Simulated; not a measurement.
Results of a calculation; reference values are marked as such.
Es II, configuration [Hg] 5f11 6p4 7s1 6d2 (not the ground configuration). Code: a radial shooting solver on a logarithmic mesh with Libxc functionals. Model: scalar-relativistic Kohn-Sham, PBE, spin-polarised, spherical densities, point nucleus; open shells are filled with parallel spins first (spin-orbit coupling, left out, can overturn this in heavy ions).

Local quantities along the radius. ELF = 1/(1 + alpha^2) is the electron localisation function; alpha = (tau - tau_W)/tau_unif compares the Pauli kinetic energy density with that of the uniform gas (summed over spins). tau is taken from the large components.

```
   r/bohr * ELF (the largest magnitude, 1, reaches the edge; | marks zero)
 0.000815 |                                                      *
0.0009565 |                                                      *
 0.001122 |                                                      *
 0.001307 |                                                      *
 0.001533 |                                                      *
 0.001799 |                                                      *
 0.002112 |                                                      *
 0.002458 |                                                      *
 0.002885 |                                                      *
 0.003385 |                                                      *
 0.003973 |                                                      *
 0.004625 |                                                     *
 0.005428 |                                                     *
 0.006369 |                                                    *
 0.007474 |                                                  *
 0.008701 |                                              *
  0.01021 |                                       *
  0.01198 |                              *
  0.01406 |                     *
  0.01637 |                  *
  0.01921 |                   *
  0.02254 |                        *
  0.02646 |                                *
   0.0308 |                                      *
  0.03614 |                                        *
  0.04241 |                                      *
  0.04977 |                               *
  0.05794 |                      *
    0.068 |                  *
   0.0798 |                       *
  0.09364 |                                *
    0.109 |                                     *
   0.1279 |                                   *
   0.1501 |                         *
   0.1762 |                 *
   0.2051 |                     *
   0.2407 |                                 *
   0.2824 |                                      *
   0.3315 |                                   *
   0.3859 |                        *
   0.4528 |               *
   0.5314 |                      *
   0.6236 |                                 *
    0.726 |                                  *
   0.8519 |                             *
   0.9997 |                        *
    1.173 |                       *
    1.366 |                        *
    1.603 |                        *
    1.881 |                    *
    2.207 |                *
     2.57 |               *
    3.015 |                *
    3.539 |                  *
    4.153 |                *
    4.834 |           *
    5.673 |    *
    6.657 |*
    7.813 *
    9.095 *
```

On this mesh the ELF has minima near r = 0.016, 0.068, 0.18, 0.45, 2.6 bohr, which separate the shells, and maxima near 0.036 (0.75), 0.11 (0.70), 0.28 (0.71), 0.73 (0.63), 1.4 (0.45), 3.5 (0.34).

The run behind this took 0.57 s on one thread of Intel Xeon Platinum 8488C. The host was shared with other jobs, which can slow a run.
